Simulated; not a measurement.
Computed with an electronic-structure code on PBE0-D4/def2-TZVP structures; ΔE is electronic, products minus reactants. CCSD(T)/CBS adds triple-zeta CCSD(T) − MP2 to the extrapolated MP2 energy (def2 sets, frozen cores). This one scheme is used for every species. DFT in def2-TZVPP. B3LYP here is the variant with VWN-RPA as its local correlation; programs differ in this. HSE06 is defined as in plane-wave codes. Each species was taken in one conformer, which may not be the lowest.

`CS[Si]O[SiH3]` + HCl → `CS[Si]Cl` + `O[SiH3]`  (ligand exchange at the Si–O bond)

```
             level  ΔE (kcal/mol)  difference from CCSD(T)/CBS
            PBE-D4            0.1                         -2.7
         revPBE-D4            0.4                         -2.4
         r2SCAN-D4            1.6                         -1.2
            B97M-V            2.2                         -0.6
           PBE0-D4            1.0                         -1.8
          B3LYP-D4            3.1                          0.3
        r2SCANh-D4            1.8                         -1.0
        r2SCAN0-D4            2.0                         -0.8
          HSE06-D4            0.9                         -1.9
          BHLYP-D4            4.2                          1.4
           ωB97X-V            3.2                          0.4
           ωB97M-V            2.5                         -0.3
            B2PLYP            2.7                         -0.1
          PBE-QIDH            1.9                         -0.9
            revPBE           -1.1                         -3.9
              BLYP            1.2                         -1.6
            r2SCAN            1.3                         -1.5
              PBE0            0.3                         -2.5
             B3LYP            2.0                         -0.8
           r2SCANh            1.4                         -1.4
             HSE06            0.2                         -2.6
             BHLYP            3.2                          0.4
         CAM-B3LYP            3.7                          0.9
           LC-ωPBE            2.8                          0.0
RPA@PBE/def2-TZVPP            4.6                          1.8
       HF/def2-SVP            4.3                          1.5
      MP2/def2-SVP            4.6                          1.8
     CCSD/def2-SVP            4.9                          2.1
  CCSD(T)/def2-SVP            4.8                          2.0
     HF/def2-TZVPP            4.7                          1.9
    MP2/def2-TZVPP            3.1                          0.3
SCS-MP2/def2-TZVPP            4.0                          1.2
   CCSD/def2-TZVPP            4.5                          1.7
CCSD(T)/def2-TZVPP            4.1                          1.3
     HF/def2-QZVPP            5.1                          2.3
    MP2/def2-QZVPP            2.6                         -0.2
SCS-MP2/def2-QZVPP            3.4                          0.6
      HF/CBS(def2)            5.2                          2.4
     MP2/CBS(def2)            1.9                         -0.9
    CCSD/CBS(def2)            3.3                          0.5
       CCSD(T)/CBS            2.8                            0
```

Largest T1 diagnostic among the species: 0.014.

From PBE to PBE0 (25 % exact exchange), in def2-TZVPP and without D4, ΔE moves by +0.9 kcal/mol. At CCSD(T), def2-SVP lies +1.9 kcal/mol from the extrapolated value and def2-TZVPP +1.2 kcal/mol. The D4 term adds +1.1 kcal/mol with B3LYP and +0.7 kcal/mol with PBE0; it sums over pairs of atoms, weighted by their polarisabilities, and B3LYP, whose exchange is more repulsive, gets the larger term.

CCSD(T)/CBS has its own doubt, a few kJ/mol and more with outer-core shells, so smaller differences from it don't rank the levels.

Wall times of runs on species here (2 to 11 atoms): CCSD(T)/def2-SVP single point (4 runs), 0.1 to 3.7 s each on 2 to 4 threads; BHLYP-D4/def2-TZVPP single point (4 runs), 0.25 to 2.9 s each on 2 to 4 threads; r2SCAN-D4/def2-TZVPP single point (4 runs), 0.6 to 4.1 s each on 2 to 4 threads; CCSD(T)/def2-TZVPP single point (4 runs), 0.25 s to 1.7 min each on 2 to 4 threads, plus one NVIDIA H100 GPU for one of the runs; CCSD(T)/def2-QZVPP single point (2 runs), 0.95 to 13 s each on 2 threads, plus one NVIDIA H100 GPU for one of the runs; PBE0-D4/def2-TZVP vibrational analysis (4 runs), 1.5 s to 2.1 min each on 2 to 4 threads. They ran on AMD EPYC 7R13 or Intel Xeon Platinum 8488C (where recorded). Some hosts and some GPUs were shared, so the times are rough. The program was a development build.
